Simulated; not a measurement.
Isolated molecules relaxed with PBE0-D4/def2-TZVP; ΔE leaves out vibrations. CCSD(T)/CBS adds triple-zeta CCSD(T) − MP2 to the extrapolated MP2 energy (def2 sets, frozen cores). This one scheme is used for every species. DFT in def2-TZVPP. For Ge outer-core shells are correlated without core-valence functions, which leaves a few kJ/mol of doubt a bond. Scalar relativity is left out up to krypton. Each species was taken in one conformer, which may not be the lowest.

Consider the cleavage of the Si–Ge bond: `C[SiH2][GeH2][Cl]` + NH₃ → `C[SiH2]N` + `[Cl][GeH3]`.

`C[SiH2][GeH2][Cl]`:

```xyz
11

C    -0.276   -1.057   -1.330
Si    0.294    0.603   -0.684
Ge    0.236    0.590    1.698
Cl   -1.752   -0.122    2.226
H     0.403   -1.852   -1.014
H    -0.315   -1.052   -2.421
H    -1.272   -1.287   -0.948
H    -0.596    1.702   -1.144
H     1.685    0.913   -1.116
H     1.211   -0.402    2.358
H     0.381    1.964    2.375
```

NH₃:

```xyz
4

N    -0.038    0.141    0.241
H     0.220   -0.824    0.406
H    -0.878    0.131   -0.324
H     0.695    0.552   -0.323
```

`C[SiH2]N`:

Z-matrix (Å, degrees):
```
C
Si 1 1.871
H 1 1.093 2 111.2
H 1 1.094 2 110.5 3 119.8
H 1 1.093 2 111.2 3 -120.4
N 2 1.720 1 116.4 3 60.2
H 2 1.489 1 108.4 3 -179.4
H 2 1.489 1 108.4 3 -60.3
H 6 1.007 2 120.7 1 73.7
H 6 1.007 2 120.7 1 -73.5
```

`[Cl][GeH3]`:

Z-matrix (Å, degrees):
```
Ge
Cl 1 2.155
H 1 1.532 2 107.1
H 1 1.532 2 107.1 3 -120.0
H 1 1.532 2 107.1 3 120.0
```

| species | r2SCANh-D4 energy (Eh) |
| --- | --- |
| `C[SiH2][GeH2][Cl]` | -2869.00335 |
| NH₃ | -56.54572 |
| `C[SiH2]N` | -386.55685 |
| `[Cl][GeH3]` | -2539.00076 |

Task: Work out ΔE.

Result: ΔE = (-386.55685) + (-2539.00076) − (-2869.00335) − (-56.54572) = -0.00854 Eh = -22.4 kJ/mol. CCSD(T)/CBS gives -23.2 kJ/mol.

Largest T1 diagnostic among the species: 0.011.

From BLYP to BHLYP (50 % exact exchange), in def2-TZVPP and without D4, ΔE moves by −11.8 kJ/mol. In def2-TZVPP, CCSD(T) changes the Hartree–Fock value by +21.6 kJ/mol (the triples alone add +3.0 kJ/mol) and MP2 changes it by +18.4 kJ/mol.

Wall times of runs on species here (4 to 11 atoms): PBE0-D4/def2-TZVPP single point (4 runs), 0.46 to 4.3 s each; r2SCANh-D4/def2-TZVPP single point (4 runs), 1.2 to 7.5 s each; PBE0-D4/def2-TZVP relaxation (4 runs), 2.4 to 46 s each; CCSD(T)/def2-TZVPP single point (4 runs), 1.6 s to 3.7 min each; PBE0-D4/def2-TZVP vibrational analysis (4 runs), 7.5 s to 2.9 min each. They ran on 2 to 4 threads of AMD EPYC 7R13 or Arm Neoverse V2 (where recorded). Some hosts were shared, so the times are rough. The program was a development build.
